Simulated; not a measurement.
Reaction (formal exchange of groups at the In–C bond): `[CH3][InH][CH2]O` + `C=CF` → `[CH3][InH]/[CH]=C\F` + CH₃OH

Calculated with an electronic-structure code (gas phase, PBE0-D4/def2-TZVP geometries, no zero-point term in ΔE). CCSD(T)/CBS adds triple-zeta CCSD(T) − MP2 to the extrapolated MP2 energy (def2 sets, frozen cores). This one scheme is used for every species. Functionals use def2-TZVPP. def2 core potentials past Kr. For In outer-core shells are correlated without core-valence functions, which leaves a few kJ/mol of doubt a bond. Each species was taken in one conformer, which may not be the lowest.

`[CH3][InH][CH2]O`:

```xyz
11

C     0.441   -1.871    0.305
In    0.211    0.148    1.040
C    -0.445    1.652   -0.409
O    -0.999    1.107   -1.600
H    -0.117   -2.023   -0.620
H     1.498   -2.074    0.110
H     0.098   -2.593    1.048
H     0.545    0.537    2.696
H     0.366    2.360   -0.630
H    -1.240    2.242    0.053
H    -0.357    0.514   -1.995
```

`C=CF`:

Cartesian coordinates in Å:
```
C -0.180 0.014 -0.678
C 0.198 -0.070 0.581
F -0.221 0.792 1.512
H -0.852 0.792 -1.016
H 0.190 -0.710 -1.390
H 0.866 -0.818 0.991
```

`[CH3][InH]/[CH]=C\F`:

Z-matrix (Å, degrees):
```
C
In 1 2.145
H 1 1.092 2 109.9
H 1 1.089 2 110.6 3 -120.8
H 1 1.092 2 110.0 3 118.3
C 2 2.143 1 121.4 3 119.5
H 2 1.731 1 123.3 3 -60.5
C 6 1.320 2 124.3 1 0.0
H 6 1.086 2 121.3 1 -180.0
F 8 1.346 6 122.7 2 -0.0
H 8 1.087 6 127.3 2 -180.0
```

CH₃OH:

```xyz
6

C    -0.169   -0.313   -0.010
O     0.594    0.765   -0.500
H    -0.282   -1.023   -0.830
H    -1.171   -0.004    0.312
H     0.323   -0.830    0.823
H     0.705    1.405    0.205
```

```tsv
species	ωB97X-V energy (Eh)
`[CH3][InH][CH2]O`	-345.73213
`C=CF`	-177.84100
`[CH3][InH]/[CH]=C\F`	-407.85689
CH₃OH	-115.73250
```

Task: Work out ΔE.

Result: ΔE = (-407.85689) + (-115.73250) − (-345.73213) − (-177.84100) = -0.01626 Eh = -10.2 kcal/mol. CCSD(T)/CBS gives -10.3 kcal/mol.

Largest T1 diagnostic among the species: 0.013.

From PBE to PBE0 (25 % exact exchange), in def2-TZVPP and without D4, ΔE moves by −1.2 kcal/mol.

Wall-clock times of runs on species here (6 to 11 atoms): PBE0-D4/def2-TZVPP single point (4 runs), 1.1 to 4.2 s each; wB97X-V/def2-TZVPP single point (4 runs), 3.3 to 10 s each; PBE0-D4/def2-TZVP vibrational analysis (3 runs), 29 s to 3.4 min each; PBE0-D4/def2-TZVP relaxation (4 runs), 6 s to 2.5 min each; CCSD(T)/def2-TZVPP single point (4 runs), 6.5 s to 5.1 min each. They ran on 2 to 4 threads of Arm Neoverse V1 (where recorded). Some hosts were shared, so the times are rough. The program was a development build.
